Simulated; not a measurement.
# Worked example: SnH3Cl + C4H11N → SnH3(NH2) + C4H9Cl

Species: SnH3Cl `[Cl][SnH3]`, singlet; C4H11N (tert-butylamine) `CC(C)(C)N`, singlet; SnH3(NH2), singlet; C4H9Cl (2-chloro-2-methylpropane) `CC(C)(C)Cl`, singlet. The partners trade Cl for NH2: Sn–Cl and C–NH2 bonds give way to Sn–NH2 and C–Cl.

Shapes, held fixed at every level: PBE0-D4/def2-TZVP. Flexible molecules stand in one conformer, not always the lowest. Programs: an electronic-structure code. The zero-point and thermal change to 298 K, harmonic and unscaled (PBE0-D4/def2-TZVP), is -4.7 kJ/mol.

At CCSD(T)/def2-TZVPP; 1 Eh = 2625.50 kJ/mol:

| species | energy (Eh) |
| --- | --- |
| SnH3Cl | -675.203811 |
| C4H11N | -213.432932 |
| SnH3(NH2) | -271.311971 |
| C4H9Cl | -617.294355 |

Question: Work out ΔH(298 K) of the reaction at this level.

Answer: 
1. Products less reactants: (-271.311971) + (-617.294355) − [(-675.203811) + (-213.432932)] = 0.030417 Eh = +79.9 kJ/mol.
2. With the thermal change: +79.9 + (-4.7) = +75.2 kJ/mol.

Other levels give +75.4 (PBE-D4/def2-TZVPP) to +94.6 kJ/mol (HF/def2-TZVPP). No measured value is set beside it here. For atoms past krypton def2 sets carry core potentials with scalar relativity. Outer-core shells of Sn are correlated in most correlated rows, in sets that cover them unevenly.

Run times: 28 timed runs behind this (inputs of 5 to 16 atoms) took 0.65 s to 10 min of wall time each (median 4.2 s), on 2 to 4 threads of Intel Xeon 6975P-C (where recorded). Some hosts were shared, so the times are rough. The program was a development build.
